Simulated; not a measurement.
The mean radii <r> (bohr) of the occupied orbitals of an atom or ion are listed with their occupations. All-electron calculation, scalar-relativistic Kohn-Sham, PBEsol, spin-polarised, spherical densities, finite nucleus; Fermi nuclear charge, rms radius of each element as measured or else 0.836 A^(1/3) + 0.57 fm. Program: a radial shooting solver on a logarithmic mesh with Libxc functionals.

| orbital | occ. | <r> |
|---|---|---|
| 1s up | 1 | 0.008969 |
| 1s down | 1 | 0.008969 |
| 2s up | 1 | 0.03775 |
| 2s down | 1 | 0.03775 |
| 2p up | 3 | 0.03921 |
| 2p down | 3 | 0.03921 |
| 3s up | 1 | 0.09925 |
| 3s down | 1 | 0.09925 |
| 3p up | 3 | 0.1105 |
| 3p down | 3 | 0.1105 |
| 3d up | 5 | 0.1026 |
| 3d down | 5 | 0.1026 |
| 4s up | 1 | 0.2116 |
| 4s down | 1 | 0.2116 |
| 4p up | 3 | 0.2416 |
| 4p down | 3 | 0.2416 |
| 4d up | 5 | 0.2500 |
| 4d down | 5 | 0.2500 |
| 4f up | 7 | 0.2361 |
| 4f down | 7 | 0.2361 |
| 5s up | 1 | 0.4141 |
| 5s down | 1 | 0.4141 |
| 5p up | 3 | 0.4853 |
| 5p down | 3 | 0.4853 |
| 5d up | 5 | 0.5440 |
| 5d down | 5 | 0.5440 |
| 6s up | 1 | 0.8214 |
| 6s down | 1 | 0.8214 |
| 5f up | 7 | 0.6252 |
| 5f down | 7 | 0.6252 |
| 6p up | 3 | 1.024 |
| 6p down | 3 | 1.024 |
| 6d up | 5 | 1.351 |
| 6d down | 5 | 1.347 |
| 7s up | 1 | 1.873 |
| 7s down | 1 | 1.865 |
| 7p up | 3 | 2.837 |
| 7p down | 2 | 2.855 |

Name the element and its charge. Open shells, if any, are filled with parallel spins first.

Answer. Z = 117, tennessine, charge 0: Ts in [Rn] 5f14 6d10 7s2 7p5. The 1s radius gives Z: for a bare nucleus <r> = (2 gamma + 1)/(2Z) with gamma = sqrt(1 - (Z/c)^2), 0.008723 bohr for Z = 117, and screening makes it slightly larger (0.008969 here). The occupations add up to 117, and the charge is Z minus that.

Cost: the run behind this needed 0.5 s of wall time on one thread (processor not recorded).
